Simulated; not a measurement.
The barium ion Ba21+, configuration [Ar] 3d10 4s2 4p5.

All-electron calculation, scalar-relativistic Kohn-Sham, r2SCAN, spin-polarised, spherical densities, finite nucleus; open shells are filled with parallel spins first (spin-orbit coupling, left out, can overturn this in heavy ions); meta-GGA in the generalised Kohn-Sham scheme; Fermi nuclear charge, rms radius 4.8378 fm. Program: a radial shooting solver on a logarithmic mesh with Libxc functionals.

Energy parts (hartree):
total: -7947.9757
kinetic: 8401.2546
electron-nucleus: -18464.8586
Hartree: 2292.7288
exchange-correlation: -177.1004

Orbitals (lengths in bohr, moments of r in powers of bohr; <r^-3> diverges for s and p1/2; r(max) is where P^2 peaks; r(90%) holds 90 % of the orbital's charge):
orbital  occ.  eigenvalue (hartree)      <r^4>  r(90%)   r(max)  <r^-3>
1s up       1             -1393.366  2.078e-06  0.0461  0.01643       -
1s down     1             -1393.336  2.078e-06  0.0461  0.01643       -
2s up       1             -239.1334  0.0003452   0.169  0.09279       -
2s down     1             -239.1270  0.0003451   0.169  0.09279       -
2p up       3             -216.6284  0.0002513   0.156  0.07460    7040
2p down     3             -216.6081  0.0002513   0.156  0.07461    7039
3s up       1             -66.80570    0.01371   0.423   0.2647       -
3s down     1             -66.78786    0.01369   0.423   0.2647       -
3p up       3             -59.53142    0.01419   0.428   0.2587    1420
3p down     3             -59.50751    0.01417   0.428   0.2588    1419
3d up       5             -49.10390    0.01164   0.409   0.2133   195.9
3d down     5             -49.07844    0.01161   0.409   0.2133   195.9
4s up       1             -27.38827     0.2582   0.877   0.5968       -
4s down     1             -27.26525     0.2590   0.878   0.5967       -
4p up       3             -24.78171     0.2996   0.912   0.6144   377.2
4p down     2             -24.66124     0.3008   0.913   0.6143   376.6
4d up       0             -20.98682     0.3543   0.956   0.6244   49.24
4d down     0             -20.87245     0.3559   0.957   0.6238   49.27
4f up       0             -16.95904     0.3624   0.969   0.5654   9.605
4f down     0             -16.85650     0.3635   0.969   0.5631   9.660
5s up       0             -14.38446      2.488    1.54    1.110       -
5s down     0             -14.31962      2.532    1.54    1.117       -
5p up       0             -13.24917      3.018    1.62    1.166   152.6
5p down     0             -13.19440      3.074    1.62    1.173   150.7

The highest occupied level is 4p down at -671.07 eV. The spin density at the nucleus is 1.488 e/bohr^3 (1s -3.886, 2s 1.463, 3s 2.470, 4s 1.441).

Run time: the run behind this took 0.17 s of wall time on one thread (processor not recorded).
